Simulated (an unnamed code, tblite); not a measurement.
Cost and result up the ladder for AlMe2(OEt) (C₄H₁₁AlO) (17 atoms). The state is a singlet with charge 0. Geometry: r2SCAN-D4/def2-SVP.

```xyz
17

Al    0.9521    0.2025    0.5332
C     1.9698    1.7533   -0.0804
H     1.7288    2.6439    0.5281
H     1.7239    2.0213   -1.1222
H     3.0611    1.6084   -0.0173
C     1.7206   -1.2695    1.5626
H     2.8154   -1.1995    1.6726
H     1.4929   -2.2468    1.1023
H     1.2918   -1.3073    2.5800
O    -0.6972    0.1461    0.1840
C    -2.0323    0.0616   -0.1772
C    -2.2058   -0.6167   -1.5266
H    -2.5986   -0.5012    0.5929
H    -2.4793    1.0760   -0.2153
H    -3.2707   -0.6786   -1.8031
H    -1.6769   -0.0544   -2.3129
H    -1.7957   -1.6391   -1.5008
```

The unnamed code on 4 threads of Arm Neoverse V2 on a shared host; xTB runs through tblite. Times are rough, summed over both states, and most runs start from the orbitals of an earlier one. PBE0-D4/def2-TZVP serves as the yardstick here, not as an exact answer. The other state is a triplet.

The xTB rows come from tblite.

xTB has no spin-polarisation term.

```
                          level  functions  wall time  vertical triplet (eV)  difference from PBE0-D4/def2-TZVP (eV)
                       GFN2-xTB         40          -                   4.47                                   -0.91
                       GFN1-xTB         51          -                   5.05                                   -0.32
               PBE-D4/def2-TZVP        258      8.5 s                   4.88                                   -0.49
            r2SCAN-D4/def2-TZVP        258       18 s                   5.07                                   -0.30
PBE0-D4/def2-TZVP (with forces)        258       19 s                   5.38                                    0.00
```
